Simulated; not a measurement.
The numbers below are computed, except where a source is named.
All-electron atom: Es II in [Rn] 5f11 6f1 (not the ground configuration). Level of theory: Dirac Kohn-Sham, BLYP, spin-unpolarised, spherical densities, point nucleus; open shells fill j = l - 1/2 first (a radial shooting solver on a logarithmic mesh with Libxc functionals).

Normalised radial functions P(r) = r R(r) (large component), r in bohr:

| r | 6p3/2 | 5f5/2 |
|---|---|---|
| 0.002872 | 0.0101 | 0.0000 |
| 0.004052 | 0.0180 | 0.0000 |
| 0.005715 | 0.0314 | 0.0000 |
| 0.008127 | 0.0532 | 0.0001 |
| 0.01146 | 0.0845 | 0.0004 |
| 0.01617 | 0.1235 | 0.0013 |
| 0.02299 | 0.1589 | 0.0043 |
| 0.03243 | 0.1604 | 0.0129 |
| 0.04575 | 0.0899 | 0.0361 |
| 0.06505 | -0.0677 | 0.0935 |
| 0.09176 | -0.2133 | 0.2060 |
| 0.1294 | -0.1610 | 0.3747 |
| 0.184 | 0.1435 | 0.5206 |
| 0.2596 | 0.3116 | 0.4518 |
| 0.3662 | -0.0258 | 0.0375 |
| 0.5207 | -0.4520 | -0.5857 |
| 0.7345 | -0.1788 | -0.9811 |
| 1.036 | 0.5479 | -0.9465 |
| 1.473 | 0.9001 | -0.6482 |
| 2.078 | 0.6744 | -0.3491 |
| 2.931 | 0.2911 | -0.1482 |
| 4.168 | 0.0651 | -0.0442 |
| 5.879 | 0.0064 | -0.0081 |
| 8.293 | 0.0002 | -0.0008 |
| 11.79 | 0.0000 | 0.0000 |
| 16.63 | 0.0000 | 0.0000 |
| 23.46 | 0.0000 | 0.0000 |

6p3/2: eigenvalue -32.235 eV, 4 radial nodes at r = 0.0568, 0.159, 0.360, 0.802 bohr, <r> = 1.71 bohr, 90 % of the charge inside 2.48 bohr. 5f5/2: eigenvalue -16.039 eV, 1 radial node at r = 0.375 bohr, <r> = 1.13 bohr, 90 % of the charge inside 1.83 bohr.

The run behind this took 0.36 s on one thread (processor not recorded).
